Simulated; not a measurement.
The input (input.yaml):

```yaml
crystal:
  lattice:
    - [6.889419, 0.0, 0.0]
    - [0.0, 6.889419, 0.0]
    - [0.0, 0.0, 6.889419]
  atoms:
    - { symbol: Cl, position: [0.3625521, 0.75254507, 0.18537179] }
    - { symbol: H, position: [0.22267281, 0.87508749, 0.24087869] }
    - { symbol: Cl, position: [0.31662818, 0.2489632, 0.09771105] }
    - { symbol: H, position: [0.19793998, 0.29287473, -0.04606958] }
    - { symbol: Cl, position: [0.05728494, 0.54340249, 0.55073078] }
    - { symbol: H, position: [0.14991903, 0.67593128, 0.64788215] }
    - { symbol: "N", position: [0.49682597, 0.62273658, 0.73694927] }
    - { symbol: "N", position: [0.62328487, 0.53758566, 0.70875202] }
    - { symbol: "N", position: [0.78531077, 0.18342212, 0.02348472] }
    - { symbol: "N", position: [0.84343759, 0.14712332, 0.16536779] }
    - { symbol: "N", position: [0.67163451, 1.10854211, 0.58896646] }
    - { symbol: "N", position: [0.54524302, 1.06058301, 0.67248824] }
basis:
  ecutwfc: 420.0
kpoints:
  mp_grid: { grid: [1, 1, 1] }
hamiltonian:
  xc: pbe
  dispersion: d3bj
scf:
  occupations: { method: fermi_dirac, width: 0.02 }
  lower_state_search: "off"
md:
  timestep: 3.0
  n_steps: 200
  ensemble: nvt_nose_hoover
  temperature: 1500.0
  initial_velocities: maxwell_boltzmann
  seed: 838313
  nose_hoover: { tau: 200.0, chain_length: 5 }
  masses: [{ species: H, mass: 2.014 }]
```

Command:

```bash
$ dft run input.yaml --threads 1 --pin off --max-ram 3072MiB --backend cpu --events-out ev --progress --plain --runs-dir out
```

Hardware: 1 thread of Arm Neoverse V1, on a shared host.

Roughly how long does this run take, and how much memory?

8.9 min, with a peak of 0.41 GiB, for 201 ionic steps.
